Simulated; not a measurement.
Reactions of `[CH3][Ge]([OH])([F])[F]`.

Computed with an electronic-structure code on PBE0-D4/def2-TZVP structures; ΔE is electronic, products minus reactants. CCSD(T)/CBS adds triple-zeta CCSD(T) − MP2 to the extrapolated MP2 energy (def2 sets, frozen cores). This one scheme is used for every species. No spin–orbit coupling; open shells (•) take unrestricted orbitals. For Ge outer-core shells are correlated without core-valence functions, which leaves a few kJ/mol of doubt a bond. Scalar relativity is left out up to krypton. One conformer a species, not always the lowest.

(1) Order these by ΔE at CCSD(T)/CBS, lowest first. (Estimate.)
A. `[CH3][Ge]([OH])([F])[F]` + H₂ → `[OH][GeH]([F])[F]` + CH₄
B. `[CH3][Ge]([OH])([F])[F]` + H–F → `[OH][Ge]([F])([F])[F]` + CH₄
C. `[CH3][Ge]([OH])([F])[F]` + H₂O → `[CH3][Ge]([OH])([OH])[F]` + H–F
D. `[CH3][Ge]([OH])([F])[F]` + CH₄ → `[CH3][Ge]([CH3])([OH])[F]` + H–F
E. `[CH3][Ge]([OH])([F])[F]` → `[CH3][Ge]([F])[F]`• + `[OH]`•

Largest T1 diagnostic: 0.014, for `[CH3][Ge]([F])[F]`•.

Answers

(1) B (-9.4 kcal/mol), A (-2.8 kcal/mol), C (+6.7 kcal/mol), D (+19.6 kcal/mol), E (+116.5 kcal/mol).

Wall-clock times of runs on species here: PBE0-D4/def2-TZVP vibrational analysis (11 runs), 0.15 s to 2.2 min each. They ran on 2 to 4 threads of various AMD EPYC, Arm Neoverse and Intel Xeon processors (where recorded), plus one NVIDIA H100 GPU for one of the runs. Some shared hosts and GPUs; development build.
